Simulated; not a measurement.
All-electron atom: Lr IV in [Rn] 5f12 7s1 7p1 (not the ground configuration). All-electron calculation, scalar-relativistic Kohn-Sham, PBE, spin-polarised, spherical densities, point nucleus; open shells are filled with parallel spins first (spin-orbit coupling, left out, can overturn this in heavy ions). Program: a radial shooting solver on a logarithmic mesh with Libxc functionals.

Radial electron density D(r) = 4 pi r^2 rho(r):

r (bohr),D(r) (e/bohr),spin D(r)
0.001469,63.27,0.00269
0.002023,85.60,0.00348
0.002764,110.1,0.00418
0.003806,134.4,0.00455
0.005199,151.2,0.00426
0.00716,155.2,0.00321
0.009782,145.3,0.00214
0.01347,133.7,0.00305
0.0184,143.3,0.00776
0.02534,181.6,0.0136
0.03462,209.7,0.0111
0.04768,188.3,0.00331
0.06514,166.4,0.0331
0.08971,199.1,0.153
0.1226,188.5,0.386
0.1688,135.4,0.738
0.2306,154.5,0.679
0.3175,117.2,0.0610
0.4338,60.38,0.500
0.5974,56.61,2.05
0.8161,38.54,2.73
1.124,20.74,1.68
1.535,9.105,0.514
2.114,2.573,0.697
2.889,1.072,0.909
3.978,0.3918,0.388
5.435,0.05338,0.0534
7.484,0.001540,0.00154

D(r) has 5 maxima, at r = 0.00661, 0.0358, 0.102, 0.244, 0.547 bohr, and minima at 0.0142, 0.0631, 0.176, 0.493 bohr, inside which lie 1.80, 10.66, 30.24, 63.58 electrons.

The calculation behind this took 0.38 s on one thread (processor not recorded).
